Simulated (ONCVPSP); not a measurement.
## Pseudopotential generation for Ho: ONCV, PBE, scalar-relativistic.

ONCVPSP 4.0.1 was run on this input:

```
# ATOM AND REFERENCE CONFIGURATION
# atsym  z   nc   nv     iexc    psfile
  Ho 67.00    9    4        4      upf
#
#   n    l    f
    1    0    2.00
    2    0    2.00
    2    1    6.00
    3    0    2.00
    3    1    6.00
    3    2   10.00
    4    0    2.00
    4    1    6.00
    4    2   10.00
    4    3   11.00
    5    0    2.00
    5    1    6.00
    6    0    2.00
#
# PSEUDOPOTENTIAL AND OPTIMIZATION
# lmax
    3
#
#   l,   rc,      ep,       ncon, nbas, qcut
    0    2.35    0.00    3    6    5.40
    1    2.25    0.00    3    7    6.30
    2    2.10    0.14    4    7    5.00
    3    1.10    0.00    4    9   17.50
#
# LOCAL POTENTIAL
# lloc, lpopt,  rc(5),   dvloc0
    4    5    0.85    2.00
#
# VANDERBILT-KLEINMAN-BYLANDER PROJECTORs
# l, nproj, debl
    0    2    3.00
    1    1    1.60
    2    2    2.50
    3    2    3.60
#
# MODEL CORE CHARGE
# icmod, fcfact, rcfact
    3    5.25    1.00
#
# LOG DERIVATIVE ANALYSIS
# epsh1, epsh2, depsh
   -3.00    5.00    0.02
#
# OUTPUT GRID
# rlmax, drl
    6.00    0.01
#
# TEST CONFIGURATIONS
# ncnf
    4
# nvcnf
#   n    l    f
    4
    4    3   11.00
    5    0    2.00
    5    1    6.00
    6    0    1.00
#
    4
    4    3   11.00
    5    0    2.00
    5    1    6.00
    6    0    0.00
#
    4
    4    3   10.00
    5    0    2.00
    5    1    6.00
    6    0    0.00
#
    4
    4    3   11.00
    5    0    2.00
    5    1    5.00
    6    0    2.00
#
```

Command:

```bash
oncvpsp.x < Ho.dat > Ho.out
```

Output (shortened: citation, most of the input echo, consistency checks and plot data are left out):

```
ONCVPSP  (Optimized Norm-Conservinng Vanderbilt PSeudopotential)
scalar-relativistic version 4.0.1

#   n    l    f        energy (Ha)
    1    0    2.00    -2.0396229E+03
    2    0    2.00    -3.4115578E+02
    2    1    6.00    -3.0220647E+02
    3    0    2.00    -7.6195124E+01
    3    1    6.00    -6.4295070E+01
    3    2   10.00    -4.9207431E+01
    4    0    2.00    -1.5049956E+01
    4    1    6.00    -1.1134771E+01
    4    2   10.00    -5.8488219E+00
    4    3   11.00    -1.1551181E-01
    5    0    2.00    -1.8513137E+00
    5    1    6.00    -9.5059201E-01
    6    0    2.00    -1.3922608E-01

Reference configufation results
  iterations    34
  all-electron total energy (Ha)   -1.26163487D+04

Begin loop to  construct optimized pseudo wave functions
and semi-local pseudopoentials for all angular momenta

Calculating optimized projector #   1

 for l=   0

    Fraction of norm inside rc  0.980907
    Optimizing pswf for qcut=   5.40 a_B^-1,  ecut=  14.56 Ha
    Residual kinetic energy error=  1.02D-06 Ha

    Energy error per electron        Cutoff
         Ha          eV             Ha
         0.01000     0.27211        3.25
         0.00100     0.02721        7.90
         0.00010     0.00272       10.54
         0.00001     0.00027       12.38

Calculating optimized projector #   2

 for l=   0

    Fraction of norm inside rc  0.087551
    Optimizing pswf for qcut=   5.40 a_B^-1,  ecut=  14.56 Ha
    Residual kinetic energy error=  5.97D-07 Ha

    Energy error per electron        Cutoff
         Ha          eV             Ha
         0.01000     0.27211        2.51
         0.00100     0.02721        6.93
         0.00010     0.00272       10.38
         0.00001     0.00027       12.43

Calculating optimized projector #   1

 for l=   1

    Fraction of norm inside rc  0.903090
    Optimizing pswf for qcut=   6.29 a_B^-1,  ecut=  19.81 Ha
    Residual kinetic energy error=  1.03D-07 Ha

    Energy error per electron        Cutoff
         Ha          eV             Ha
         0.01000     0.27211        5.96
         0.00100     0.02721        7.67
         0.00010     0.00272        9.44
         0.00001     0.00027       14.61

WARNING wellstate: moderately localized bound state found for n= 5 l=  2
WARNING scattering state with energy  0.05000000
WARNING will be used for the first projector

   Wellstate for l =  2  n =  5
     eigenvalue =   0.0500
     asymptotic potential =   0.5500
     half-point radius =  3.6143

   Wellstate for l =  2  n =  7
     eigenvalue =   2.5500
     asymptotic potential =   3.0500
     half-point radius =  3.7757

Calculating optimized projector #   1

 for l=   2

    Fraction of norm inside rc  0.481957
    Optimizing pswf for qcut=   4.99 a_B^-1,  ecut=  12.46 Ha
    Residual kinetic energy error=  3.22D-05 Ha

    Energy error per electron        Cutoff
         Ha          eV             Ha
         0.01000     0.27211        6.90
         0.00100     0.02721        9.42
         0.00010     0.00272       11.47
         0.00001     0.00027       15.97

Calculating optimized projector #   2

 for l=   2

    Fraction of norm inside rc  0.141947
    Optimizing pswf for qcut=   4.99 a_B^-1,  ecut=  12.46 Ha
    Residual kinetic energy error=  4.98D-04 Ha

    Energy error per electron        Cutoff
         Ha          eV             Ha
         0.01000     0.27211        8.67
         0.00100     0.02721       11.57
         0.00010     0.00272       14.88
         0.00001     0.00027       23.21

   Wellstate for l =  3  n =  6
     eigenvalue =   3.4845
     asymptotic potential =   3.9845
     half-point radius =  2.7759

Calculating optimized projector #   1

 for l=   3

    Fraction of norm inside rc  0.776537
    Optimizing pswf for qcut=  17.49 a_B^-1,  ecut= 153.04 Ha
    Residual kinetic energy error=  7.08D-05 Ha

    Energy error per electron        Cutoff
         Ha          eV             Ha
         0.01000     0.27211      104.27
         0.00100     0.02721      120.45
         0.00010     0.00272      139.05

Calculating optimized projector #   2

 for l=   3

    Fraction of norm inside rc  0.060867
    Optimizing pswf for qcut=  17.49 a_B^-1,  ecut= 153.04 Ha
    Residual kinetic energy error=  8.38D-07 Ha

    Energy error per electron        Cutoff
         Ha          eV             Ha
         0.01000     0.27211       98.67
         0.00100     0.02721      117.20
         0.00010     0.00272      131.39
         0.00001     0.00027      142.33

Construct Vanderbilt / Kleinmman-Bylander projectors

B matrix Hermiticity error, ll=   0
   1   2    1.3925E-04

  Orthonormal projector coefficients  1.7716E+01  1.0659E+00

B matrix Hermiticity error, ll=   2
   1   2   -1.9132E-04

  Orthonormal projector coefficients  8.5496E+00  6.1408E-01

B matrix Hermiticity error, ll=   3
   1   2   -7.6190E-04

  Orthonormal projector coefficients -2.1219E+01 -6.3893E+00

Model core correction analysis
  based on d2Exc/dn_idn_j

d2excae - all-electron derivatives

   -1.922635D-02   -1.214143D-02   -9.135914D-03   -1.243128D-03
   -1.214123D-02   -2.597474D-02   -2.255846D-02   -1.401340D-03
   -9.135727D-03   -2.255841D-02   -2.316724D-02   -2.670256D-03
   -1.242874D-03   -1.400924D-03   -2.669257D-03   -2.720860D-02

d2excps - pseudofunction derivatives with no core correction

   -3.853143D-02   -2.136981D-02   -1.265791D-02   -1.840583D-03
   -2.137005D-02   -2.361521D-02   -2.104903D-02   -1.367279D-03
   -1.265779D-02   -2.104886D-02   -2.313675D-02   -2.631385D-03
   -1.840368D-03   -1.366803D-03   -2.630385D-03   -2.721185D-02

rms 2nd derivative error    6.013913E-03

rmatch, rhocmatch    0.7991   23.2056

Teter function model core charge with specified parameters

d2excps - pseudofunction derivatives with core correction

   -3.167776D-02   -1.891546D-02   -1.213422D-02   -1.650834D-03
   -1.891542D-02   -2.287069D-02   -2.082235D-02   -1.310102D-03
   -1.213408D-02   -2.082218D-02   -2.307469D-02   -2.613253D-03
   -1.650606D-03   -1.309680D-03   -2.612252D-03   -2.720749D-02

rms 2nd derivative error    4.189441E-03

Pseudoatom total energy -168.917995

Diagnostic tests using Vanderbilt-Kleinman-Bylander pseudopotentials
  1 or more projectors used as specified by nproj input data

   l    rcore       rmatch      e in        delta e   norm test  slope test

   0   2.3595022   2.4311418  -1.8513137   0.0000014   1.0001652   1.0001527
   0   2.3595022   2.4311418  -0.1392261   0.0000023   1.0000284   1.0000009

   1   2.2627393   2.3314410  -0.9505920   0.0000001   0.9999987   1.0000017

   2   2.1060019   2.1699446   0.0500000   0.0000021   1.0000682   1.0000682
   2   2.1060019   2.1699446   2.5500000   0.0000368   1.0002677   1.0002677

   3   1.1037655   1.1372783  -0.1155118   0.0000125   1.0003152   1.0002793
   3   1.1037655   1.1372783   3.4844882   0.0001896   1.0005515   1.0005515

 Testing for bound ghosts
   n   l    E NL Schr. Eq   E Basis Diag.   E Cutoff

       0                       -7.704772     23.27  WARNING - GHOST(-)
   1   0       -1.851312       -1.851268     23.27
   2   0       -0.139224       -0.120591     23.27

       1                       -2.166495     30.46  WARNING - GHOST(-)
   2   1       -0.950592       -0.950538     30.46

   3   2       -0.038298       -0.016223     58.01

   4   3       -0.115499       -0.108917    405.19

 Testing for highly-localized positive-energy ghosts
       l    <radius>/rc     E Basis Diag.   E Cutoff

       2        0.995899        8.052690     58.01  WARNING - GHOST(+)

Test configuration 0

   n   l     f        eae           eps        diff
   1   0  2.0000-2039.62290091
   2   0  2.0000 -341.15578145
   2   1  6.0000 -302.20646956
   3   0  2.0000  -76.19512378
   3   1  6.0000  -64.29507009
   3   2 10.0000  -49.20743062
   4   0  2.0000  -15.04995608
   4   1  6.0000  -11.13477119
   4   2 10.0000   -5.84882187
   4   3 11.0000   -0.11551181   -0.11549932    1.25D-05
   5   0  2.0000   -1.85131365   -1.85131223    1.42D-06
   5   1  6.0000   -0.95059201   -0.95059195    5.93D-08
   6   0  2.0000   -0.13922608   -0.13922375    2.33D-06

    Total energies and differences
      AE_ref= -1.26163487D+04  AE_tst= -1.26163487D+04  dif=  0.00D+00
      PS_ref= -1.68917995D+02  PS_tst= -1.68917995D+02  dif= -6.22D-12
      PSP excitation error=  6.22D-12

Test configuration 1

   n   l     f        eae           eps        diff
   1   0  2.0000-2039.86288166
   2   0  2.0000 -341.39475511
   2   1  6.0000 -302.44557870
   3   0  2.0000  -76.43277895
   3   1  6.0000  -64.53275153
   3   2 10.0000  -49.44523371
   4   0  2.0000  -15.28812980
   4   1  6.0000  -11.37314616
   4   2 10.0000   -6.08747897
   4   3 11.0000   -0.35465634   -0.35488004   -2.24D-04
   5   0  2.0000   -2.09299742   -2.09237844    6.19D-04
   5   1  6.0000   -1.19171163   -1.19142573    2.86D-04
   6   0  1.0000   -0.32895619   -0.32888742    6.88D-05

    Total energies and differences
      AE_ref= -1.26163487D+04  AE_tst= -1.26161160D+04  dif=  2.33D-01
      PS_ref= -1.68917995D+02  PS_tst= -1.68686077D+02  dif=  2.32D-01
      PSP excitation error=  7.13D-04

Test configuration 2

   n   l     f        eae           eps        diff
   1   0  2.0000-2040.14541002
   2   0  2.0000 -341.67540190
   2   1  6.0000 -302.72642396
   3   0  2.0000  -76.71130269
   3   1  6.0000  -64.81131332
   3   2 10.0000  -49.72398569
   4   0  2.0000  -15.56744280
   4   1  6.0000  -11.65275653
   4   2 10.0000   -6.36749108
   4   3 11.0000   -0.63498034   -0.63595479   -9.74D-04
   5   0  2.0000   -2.37646026   -2.37507152    1.39D-03
   5   1  6.0000   -1.47301098   -1.47226910    7.42D-04

    Total energies and differences
      AE_ref= -1.26163487D+04  AE_tst= -1.26156819D+04  dif=  6.67D-01
      PS_ref= -1.68917995D+02  PS_tst= -1.68252018D+02  dif=  6.66D-01
      PSP excitation error=  8.24D-04

Test configuration 3

psatom: WARNING lschvkbb convergence error n,l,iter=   4   3   3
ea(ii),et,emin,emax -1.154993E-01 -1.270493E-01 -1.270493E-01 -1.270493E-01
run_config: WARNING for fully non-local PS atom, stg. 1
 WARNING no output for configuration 4

Test configuration 4

   n   l     f        eae           eps        diff
   1   0  2.0000-2040.07079082
   2   0  2.0000 -341.59055026
   2   1  6.0000 -302.64302807
   3   0  2.0000  -76.61560893
   3   1  6.0000  -64.71586886
   3   2 10.0000  -49.62928612
   4   0  2.0000  -15.47533881
   4   1  6.0000  -11.56206135
   4   2 10.0000   -6.27845751
   4   3 11.0000   -0.54187781   -0.54313796   -1.26D-03
   5   0  2.0000   -2.27665811   -2.27618419    4.74D-04
   5   1  5.0000   -1.35707169   -1.35882124   -1.75D-03
   6   0  2.0000   -0.38697468   -0.38669456    2.80D-04

    Total energies and differences
      AE_ref= -1.26163487D+04  AE_tst= -1.26152006D+04  dif=  1.15D+00
      PS_ref= -1.68917995D+02  PS_tst= -1.67768772D+02  dif=  1.15D+00
      PSP excitation error= -1.13D-03
```

Note: ghosts flagged at negative energy: s at -209.7 eV, p at -59.0 eV; GHOST(+) flagged for d at 219.1 eV. A true bound ghost makes a file unfit for plane-wave use.

The run took about 8 s on one core of a shared server CPU.
